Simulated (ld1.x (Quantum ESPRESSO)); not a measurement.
Cutoff test, radon, RRKJ

radon, norm-conserving RRKJ (Kleinman–Bylander form), made with ld1.x (Quantum ESPRESSO) 7.5 (LDA (PZ), fully relativistic). Core [Xe] 4f14, reference 5d10 6s2 6p3 (charge +3). Waves: 6p (bound): rc 1.65 bohr; 5d (bound): rc 1.30 bohr; 5f channel at 0.4 Ry: rc 1.75 bohr; 6s (bound): rc 1.30 bohr. Local part: the s channel. Core correction: Bessel-smoothed model core inside 1.10 bohr.

Open shells are filled in proportion to 2j + 1 (rel_dist='average').

The pseudo-atom Hamiltonian at the reference potential is diagonalised in spherical Bessel functions j_l(qr) that vanish at 20 bohr, with q² up to the cutoff. All-electron valence levels (Ry): 6p1/2 -2.8280, 6p3/2 -2.4677, 5d3/2 -5.8775, 5d5/2 -5.5471, 6s -3.7619.

Q: How do the lowest levels (Ry) of each channel move with the cutoff, and are there ghosts?

A:

```tsv
cutoff (Ry)	p1/2 #1	p1/2 #2	p3/2 #1	d3/2 #1	d3/2 #2	d5/2 #1	d5/2 #2	f5/2 #1	f5/2 #2	f7/2 #1	f7/2 #2	s #1	Σ f·Δε (mRy)
8	-9.5050	-2.5029	-1.4378	-2.4270	-0.8781	-2.4384	-0.8796	-0.8236	-0.4512	-0.8236	-0.4513	-3.3715	35621.2
18	-70.4336	-2.8201	-2.2061	-3.9052	-1.1477	-3.9100	-1.1447	-0.9185	-0.4882	-0.9184	-0.4882	-3.5031	18762.1
30	-85.7967	-2.8241	-2.4103	-5.1862	-1.3062	-5.0447	-1.2868	-1.0081	-0.5211	-1.0049	-0.5200	-3.6218	6179.7
50	-160.8908	-2.8280	-2.4670	-5.8617	-1.3516	-5.5374	-1.3222	-1.0916	-0.5477	-1.0798	-0.5442	-3.7505	147.1
80	-196.4889	-2.8281	-2.4676	-5.8754	-1.3517	-5.5437	-1.3224	-1.0983	-0.5495	-1.0854	-0.5457	-3.7527	48.4
120	-219.6309	-2.8281	-2.4677	-5.8774	-1.3519	-5.5470	-1.3226	-1.0984	-0.5495	-1.0855	-0.5457	-3.7574	11.2
180	-227.5188	-2.8281	-2.4677	-5.8776	-1.3520	-5.5472	-1.3226	-1.0984	-0.5495	-1.0855	-0.5457	-3.7603	3.5
300	-230.2279	-2.8281	-2.4677	-5.8776	-1.3520	-5.5472	-1.3227	-1.0984	-0.5495	-1.0855	-0.5457	-3.7618	0.2
400	-230.8223	-2.8281	-2.4677	-5.8776	-1.3520	-5.5472	-1.3227	-1.0984	-0.5495	-1.0855	-0.5457	-3.7619	0.0
```

Result: ghost state, extra bound levels that the all-electron valence spectrum of the same l lacks: p1/2 at -3140.5 eV (a true bound ghost makes a file unfit for plane-wave use); 10 mRy is reached at 140 Ry and 1 mRy at 230 Ry.

Time and hardware: the run behind this took 2.4 s of wall time on one thread (processor not recorded).
